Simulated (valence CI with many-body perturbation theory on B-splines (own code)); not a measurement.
Values are calculated unless marked as measured or tabulated.
## Basis-set convergence for Es⁶⁷⁺

Method: valence CI with perturbative core correlation (CI+MBPT): four valence electrons over a frozen Dirac-Fock core [Ar] 3d10, radial functions for each j: 9 s, 9 p, 8 d, 6 f, 3 g, 1 h, with the one-electron correlation potential Σ1, the two-electron term Σ2, the three-electron term Σ3, Breit, model QED; selected CI, second order for the rest, scaled by the run's own slope (own B-spline code, finite nucleus).

The last digits are not significant, and no measured levels were compared; by estimate large intervals hold to a few tenths of a per cent, small ones and those within an open d or f shell to about a per cent.

The reference run has the lowest level (4s^2 4p1/2^2) J=0 and an ionisation energy of 5258.68 eV. Its largest variational space holds 19998 state functions.

Levels are named by their leading jj configuration (3d3/2^4 stands for four electrons in 3d with j = 3/2), which in mixed levels can hold well under half, so a name can repeat and another be missing.

Changed runs:
A. basis 6 s, 6 p, 5 d, 3 f, 1 g
B. basis 5 s, 5 p, 4 d, 2 f

Excitation energies of the reference run in cm⁻¹, and shifts in cm⁻¹:

```
                 Level  Reference      A      B
(4s^2 4p1/2 4p3/2) J=1    3717540   -175   -606
(4s^2 4p1/2 4p3/2) J=2    3767770    -52   -129
(4s 4p1/2^2 4p3/2) J=2    5082290   -173   -534
(4s 4p1/2^2 4p3/2) J=1    5255170    -50   +5.9
(4s^2 4p1/2 4d3/2) J=2    5686950    -70   +121
(4s^2 4p1/2 4d3/2) J=1    5925320   +241  +1521
(4s^2 4p1/2 4d5/2) J=2    6553330    -32   +376
(4s^2 4p1/2 4d5/2) J=3    6567780   +102   +948
(4s 4p1/2^2 4d3/2) J=1    7067090   -117   +120
(4s 4p1/2^2 4d3/2) J=2    7117380   +6.9   +618
    (4s^2 4p3/2^2) J=2    7525690   -203   -619
    (4s^2 4p3/2^2) J=0    7637450    -66   -115
Ionisation energy (eV)    5258.68  -0.05  -0.18
```

Cost: 3 timed runs behind this took 34 to 72 s of wall time each, on one thread of Arm Neoverse N1. The hosts were shared, so the times are rough.
